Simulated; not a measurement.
All-electron atom: Fm2+ in [Rn] 5f11.5 7p0.5 (fractional occupations, a model configuration).

All-electron calculation, Dirac Kohn-Sham, LDA (Slater exchange, Perdew-Wang correlation), spin-unpolarised, spherical densities, finite nucleus; open shells fill j = l - 1/2 first; Fermi nuclear charge, rms radius 5.89 fm (estimated from 0.836 A^(1/3) + 0.57 fm). Program: a radial shooting solver on a logarithmic mesh with Libxc functionals.

Energy parts (eV):
total: -948683.23
kinetic: 1220448.40
electron-nucleus: -2502450.03
Hartree: 348103.09
exchange-correlation: -14784.69

Orbitals (lengths in bohr, moments of r in powers of bohr; r(90%) holds 90 % of the orbital's charge):
orbital,occ.,eigenvalue (eV),<r^4>,<r^2>,r(90%),small-component weight
1s1/2,2,-142054.0,1.245e-07,0.0002054,0.0225,1.55e-01
2s1/2,2,-27426.44,0.00001612,0.002980,0.0789,3.72e-02
2p1/2,2,-26574.76,8.915e-06,0.002006,0.0677,3.75e-02
2p3/2,4,-20734.72,0.00001969,0.003161,0.0828,3.05e-02
3s1/2,2,-7114.465,0.0005725,0.01937,0.192,1.29e-02
3p1/2,2,-6713.970,0.0004755,0.01720,0.184,1.29e-02
3p3/2,4,-5339.397,0.0008444,0.02322,0.212,1.08e-02
3d3/2,4,-4704.709,0.0005223,0.01723,0.188,1.07e-02
3d5/2,6,-4440.347,0.0006116,0.01880,0.196,1.03e-02
4s1/2,2,-1908.326,0.01116,0.08830,0.400,4.85e-03
4p1/2,2,-1721.110,0.01108,0.08696,0.401,4.75e-03
4p3/2,4,-1347.716,0.01844,0.1127,0.454,3.95e-03
4d3/2,4,-1050.733,0.01840,0.1097,0.456,3.73e-03
4d5/2,6,-984.4185,0.02104,0.1175,0.472,3.55e-03
4f5/2,6,-592.6524,0.01955,0.1062,0.464,3.21e-03
4f7/2,8,-574.2286,0.02083,0.1098,0.472,3.13e-03
5s1/2,2,-452.1786,0.1811,0.3600,0.800,1.69e-03
5p1/2,2,-374.4407,0.2084,0.3830,0.830,1.59e-03
5p3/2,4,-277.1037,0.3529,0.4977,0.946,1.28e-03
5d3/2,4,-163.0419,0.5435,0.6015,1.06,1.06e-03
5d5/2,6,-148.6482,0.6345,0.6489,1.10,9.95e-04
6s1/2,2,-77.7873,4.398,1.746,1.78,4.09e-04
6p1/2,2,-54.4858,7.004,2.165,2.00,3.29e-04
6p3/2,4,-39.2823,14.39,3.086,2.40,2.28e-04
5f5/2,6,-24.3054,4.245,1.408,1.72,5.34e-04
5f7/2,5.5,-22.2809,5.050,1.517,1.79,5.05e-04
7p1/2,0.5,-12.7280,350.9,15.55,5.35,4.58e-05
7p3/2,0,-10.8453,594.8,20.42,6.10,3.67e-05

The highest occupied level is 7p1/2 at -12.728 eV. The density falls to 0.001 e/bohr^3 at r = 3.96 bohr. The electron density at the nucleus is 1.212e+07 e/bohr^3.

Run time: the calculation behind this needed 0.28 s (wall time) on one thread (processor not recorded).
